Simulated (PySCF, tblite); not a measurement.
Isomers of C5H13F2NSi2, one GFN2-xTB conformer each. Single-point energies are computed at PBE0/pcSseg-1 (PySCF, gas phase, no added dispersion term), electronic only.

```csv
SMILES,GFN2-xTB relative energy (kJ/mol)
CN(C)[Si@@]1(F)C[C@@H](F)C[SiH2]1,0.0
N[SiH2][SiH2]C(F)(F)C1CCC1,196.8
```

Conformers: `[CH3:1][N:2]([CH3:3])[Si@@:4]1([F:5])[CH2:6][C@@H:7]([F:8])[CH2:9][SiH2:10]1` with C1–N2–Si4–F5 37°, N2–Si4–C6–C7 112°, Si4–C6–C7–F8 -71°, C6–C7–C9–Si10 -53°, C7–C9–Si10–Si4 29°; `[NH2:1][SiH2:2][SiH2:3][C:4]([F:5])([F:6])[CH:7]1[CH2:8][CH2:9][CH2:10]1` with H–N1–Si2–Si3 -45° and 174°, N1–Si2–Si3–C4 59°, Si2–Si3–C4–F5 -55°, Si3–C4–C7–C8 172°, C4–C7–C8–C9 -132°, C7–C8–C9–C10 12°, C8–C9–C10–C7 -12°, C4–C7–C10–C9 133°.

**Question.** What does PBE0/pcSseg-1 give for the same structures?

**Answer.** 
| SMILES | PBE0/pcSseg-1 E (Eh) | PBE0/pcSseg-1 (kJ/mol) | GFN2-xTB (kJ/mol) | point group |
| --- | --- | --- | --- | --- |
| CN(C)[Si@@]1(F)C[C@@H](F)C[SiH2]1 | -1031.06509 | 0.0 | 0.0 | C1 |
| N[SiH2][SiH2]C(F)(F)C1CCC1 | -1030.97217 | 244.0 | 196.8 | C1 |

Both levels put the same isomer lowest. As drawn, the lower has an Si–F bond, which the higher lacks; the higher has a four-membered ring, an N–H bond and two fluorines on one carbon, which the lower lacks.

**Question.** Which frontier levels, dipoles and rotational constants go with these structures?

**Answer.** 
```
                           SMILES  HOMO (eV, PBE0/pcSseg-1)  LUMO (eV)  dipole (D)       A, B, C (MHz)
CN(C)[Si@@]1(F)C[C@@H](F)C[SiH2]1                     -6.32      -0.21        0.52  1364, 757.8, 650.4
       N[SiH2][SiH2]C(F)(F)C1CCC1                     -7.31      -0.23        0.83  2059, 500.3, 489.8
```

**Question.** What happens when harmonic zero-point energies from GFN2-xTB frequencies are added?

**Answer.** 
| SMILES | ZPE (kJ/mol) | electronic (kJ/mol) | with ZPE (kJ/mol) |
| --- | --- | --- | --- |
| CN(C)[Si@@]1(F)C[C@@H](F)C[SiH2]1 | 460.9 | 0.0 | 0.0 |
| N[SiH2][SiH2]C(F)(F)C1CCC1 | 445.0 | 244.0 | 228.1 |

The zero-point energies span 15.9 kJ/mol. The order is unchanged.

Wall-clock times with 23 atoms in the input: PBE0/pcSseg-1 NMR shielding in PySCF (2 runs), 81 to 83 s each. They ran on one thread of Arm Neoverse V1 or Arm Neoverse V2. Each time covers all that its run computed. The hosts were shared, so the times are rough.
